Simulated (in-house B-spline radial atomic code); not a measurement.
The outermost shell (largest non-relativistic mean radius) with and without relativity; Dirac values are averaged over j. Computed with a radial B-spline atomic code at the basis-set limit: non-relativistic Hartree-Fock and Dirac-Hartree-Fock, averages of the configuration (point nuclei without relativity, finite nuclei with it).

| ion | configuration | outermost shell | radius non-relativistic (bohr) | radius Dirac (bohr) | radius change (%) | level non-relativistic (eV) | level Dirac (eV) | spin-orbit splitting (eV) |
| --- | --- | --- | --- | --- | --- | --- | --- | --- |
| S | [Ne] 3s2 3p4 | 3p | 2.0693 | 2.069 | -0.011813 | -11.601 | -11.586 | 0.092271 |
| Ce | [Xe] 4f1 5d1 6s2 | ? | ? | ? | ? | ? | ? | ? |
| Sm | [Xe] 4f6 6s2 | ? | ? | ? | ? | ? | ? | ? |
| Os | [Xe] 4f14 5d6 6s2 | 6s | 3.6037 | 3.1731 | -11.95 | -6.556 | -7.867 | - |
| Rn | [Xe] 4f14 5d10 6s2 6p6 | 6p | 2.5434 | 2.4688 | -2.934 | -11.647 | -11.868 | 4.2546 |

Problem. Fill in the row of Ce.

Solution. outermost shell: 6s; radius non-relativistic (bohr): 4.8685; radius Dirac (bohr): 4.6487; radius change (%): -4.5162; level non-relativistic (eV): -4.697; level Dirac (eV): -4.9678.

Problem. Fill in the row of Sm.

Solution. outermost shell: 6s; radius non-relativistic (bohr): 4.8827; radius Dirac (bohr): 4.6454; radius change (%): -4.86; level non-relativistic (eV): -4.616; level Dirac (eV): -4.8649.

Problem. Which member changes most?

Solution. Osmium (Os): its 6s shell contracts by 12.0 %.

Cost: 10 timed runs behind this needed 0.04 to 3.4 s of wall time each (median 0.65 s), on one thread (processor not recorded).
